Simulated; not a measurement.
Eu4+, configuration [Xe] 4f5 (the NIST ground configuration). All-electron calculation, Dirac Kohn-Sham, RPBE, spin-unpolarised, spherical densities, finite nucleus; open shells are shared between the two j in proportion to 2j + 1; Fermi nuclear charge, rms radius 5.1115 fm. Program: a radial shooting solver on a logarithmic mesh with Libxc functionals.

Unscreened Slater integrals over Kohn-Sham orbitals (cm^-1). Large and small components are both included.

integral          value
F0(4f7/2,4f7/2)  244950
F2(4f7/2,4f7/2)  117090
F4(4f7/2,4f7/2)   73582
F6(4f7/2,4f7/2)   52969
F0(4f7/2,4f5/2)  246110
F2(4f7/2,4f5/2)  117660
F4(4f7/2,4f5/2)   73942
G2(4f7/2,4f5/2)  117410
G4(4f7/2,4f5/2)   73792
G6(4f7/2,4f5/2)   53123
F0(4f7/2,5p3/2)  155720
F2(4f7/2,5p3/2)   54244
G2(4f7/2,5p3/2)   26829
G4(4f7/2,5p3/2)   21195
F0(4f7/2,5p1/2)  162110
G4(4f7/2,5p1/2)   23967
F0(4f5/2,4f5/2)  247290
F2(4f5/2,4f5/2)  118240
F4(4f5/2,4f5/2)   74314
F0(4f5/2,5p3/2)  156000
F2(4f5/2,5p3/2)   53922
G2(4f5/2,5p3/2)   26352
G4(4f5/2,5p3/2)   20874
F0(4f5/2,5p1/2)  162420
G2(4f5/2,5p1/2)   30261
F0(5p3/2,5p3/2)  129960
F2(5p3/2,5p3/2)   70641
F0(5p3/2,5p1/2)  133080
G2(5p3/2,5p1/2)   71662
F0(5p1/2,5p1/2)  136530

Cost: the run behind this took 0.2 s on one thread (processor not recorded).
